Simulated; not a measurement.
Values are calculated unless marked as measured or tabulated.
Ionisation ladder of technetium, from Tc22+ to Tc42+. Each ion is in the ground configuration listed by NIST, and IE = E(next ion) - E(this ion), with E = 0 for the bare nucleus. Code: a radial shooting solver on a logarithmic mesh with Libxc functionals. Model: scalar-relativistic Kohn-Sham, BLYP, spin-polarised, spherical densities, finite nucleus; open shells are filled with parallel spins first (spin-orbit coupling, left out, can overturn this in heavy ions); Fermi nuclear charge, rms radius 4.4112 fm.

species  configuration  E (hartree)  IE, Delta-SCF (eV)  -e(HOMO) (eV)     HOMO  <r> HOMO (bohr)  IE, NIST (eV)       kind  error (eV)
Tc22+         [Ar] 3d3  -4004.60307              1033.5         1001.5    3d up            0.343           1032     theory        +1.5
Tc23+         [Ar] 3d2  -3966.62368              1098.5         1066.0    3d up            0.337           1102     theory        -3.5
Tc24+         [Ar] 3d1  -3926.25338              1164.7         1131.7    3d up            0.333           1166     theory        -1.3
Tc25+             [Ar]  -3883.45322              1364.2         1334.7       3p            0.366           1354  semi-emp.       +10.2
Tc26+     [Ne] 3s2 3p5  -3833.31964              1424.0         1394.5  3p down            0.363           1412  semi-emp.       +12.4
Tc27+     [Ne] 3s2 3p4  -3780.98735              1483.5         1454.2  3p down            0.359           1480  semi-emp.        +4.0
Tc28+     [Ne] 3s2 3p3  -3726.47084              1562.6         1531.5    3p up            0.355           1559  semi-emp.        +3.6
Tc29+     [Ne] 3s2 3p2  -3669.04683              1625.3         1594.4    3p up            0.352           1638  semi-emp.       -12.7
Tc30+     [Ne] 3s2 3p1  -3609.31651              1687.4         1656.9    3p up            0.349           1689  semi-emp.        -1.6
Tc31+         [Ne] 3s2  -3547.30670              1837.7         1810.6       3s            0.358           1838  semi-emp.        -0.3
Tc32+         [Ne] 3s1  -3479.77184              1906.2         1878.1    3s up            0.355         1900.3  semi-emp.        +5.9
Tc33+             [Ne]  -3409.72018              4543.6         4457.9       2p            0.127           4505  semi-emp.       +38.6
Tc34+     [He] 2s2 2p5  -3242.74528              4717.2         4631.6  2p down            0.126           4681  semi-emp.       +36.2
Tc35+     [He] 2s2 2p4  -3069.39089              4888.8         4804.7  2p down            0.125           4874  semi-emp.       +14.8
Tc36+     [He] 2s2 2p3  -2889.73183              5123.7         5033.1    2p up            0.123           5060  semi-emp.       +63.7
Tc37+     [He] 2s2 2p2  -2701.44062              5306.5         5216.1    2p up            0.122           5361  semi-emp.       -54.5
Tc38+     [He] 2s2 2p1  -2506.43135              5486.6         5398.2    2p up            0.121           5570  semi-emp.       -83.4
Tc39+         [He] 2s2  -2304.80187              5841.5         5775.4       2s            0.140           5838  semi-emp.        +3.5
Tc40+         [He] 2s1  -2090.12941              6018.2         5950.2    2s up            0.139         6008.4     theory        +9.8
Tc41+             [He]  -1868.96567               25051          24776       1s           0.0340        25004.5     theory       +46.7
Tc42+              1s1   -948.34931               25806          25527    1s up           0.0337        25787.0     theory       +18.9

Reference values: NIST Atomic Spectra Database (exp. = measured, semi-emp. = semi-empirical, theory = theoretical value adopted there). Errors are taken from the NIST values before rounding. The ionisation energy per charge of the ion left behind rises most, in proportion, at Tc41+ ([He]), from 146.78 to 596.46 eV. Against the entries that are not theoretical the mean signed error is +0.2 % and the largest -1.5 %. Open shells are spherical and high-spin; term and fine-structure splittings are not resolved.

Cost: 21 timed runs behind this took 0.03 to 0.14 s of wall time each (median 0.1 s), on one thread (processor not recorded).
